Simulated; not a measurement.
Polarisabilities and homonuclear dispersion coefficients (atomic units). All-electron calculation, scalar-relativistic Kohn-Sham, PBE, spin-polarised, spherical densities, finite nucleus; open shells are filled with parallel spins first (spin-orbit coupling, left out, can overturn this in heavy ions); Fermi nuclear charge, rms radius of each element as measured or else 0.836 A^(1/3) + 0.57 fm. Program: a radial shooting solver on a logarithmic mesh with Libxc functionals. Response by self-consistent Sternheimer equations with the Hartree and adiabatic LDA kernel, the relativistic mass of each level held fixed and spin-orbit coupling left out. For heavy and open-shell atoms this level of theory can miss by tens of per cent. "Uncoupled" leaves out the induced potential. Quadrupole and octupole values are given only where no p, d or f shell is open.

species	configuration	alpha1 (bohr^3)	alpha1, uncoupled	alpha2 (bohr^5)	alpha3 (bohr^7)	C6	C8
Db2+	[Rn] 5f14 6d2 7s1	23.32	37.19	-	-	188.9	-
Co+	[Ar] 3d8	11.04	14.76	-	-	39.48	-
Sr+	[Kr] 5s1	86.43	109.2	1746	17400	726.4	59170
Md3+	[Rn] 5f12	6.566	14.40	-	-	45.78	-
Pu+	[Rn] 5f6 7s1	63.54	125.5	-	-	-	-
C+	[He] 2s2 2p1	6.008	9.708	-	-	14.42	-

Timing: 6 timed runs behind this took 0.31 to 6.6 s of wall time each (median 1.9 s), on one thread (processor not recorded).
